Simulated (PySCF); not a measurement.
**U⁸⁹⁺: ionisation energy**

U⁸⁹⁺ [He] 2s1 (2S) → U⁹⁰⁺ 1s2 (1S), as a difference of total energies. Computed with PySCF 2.14 in an even-tempered Gaussian basis (18 s from 80 bohr⁻², ratio 2.2; 8 p from 120 bohr⁻², ratio 2.4; 5 d from 360 bohr⁻², ratio 2.4; 5 f from 550 bohr⁻², ratio 2.4; 4 g from 820 bohr⁻², ratio 2.4), with scalar relativity by spin-free X2C-1e. Correlated levels: nothing frozen; virtual orbitals above 40 to 60 times the deepest correlated orbital energy dropped. The calculations carry no spin-orbit coupling.

| method | ionisation energy (eV) |
| --- | --- |
| UHF | 32895.7 |
| LDA | 32876.1 |
| PBE | 32908.8 |
| PBE0 | 32905.5 |
| r2SCAN | 32891.9 |
| revPBE | 32909.3 |
| PW91 | 32910.3 |
| MP2 (all electrons) | 32896.0 |
| SCS-MP2 (all electrons) | 32896.0 |

For this ion Breit and QED terms and the two-electron picture change, all absent here, outweigh the differences among the correlated methods.

For comparison: 32836.5 ± 0.6 eV (theoretical estimate listed by NIST; NIST Atomic Spectra Database, ionization energies).
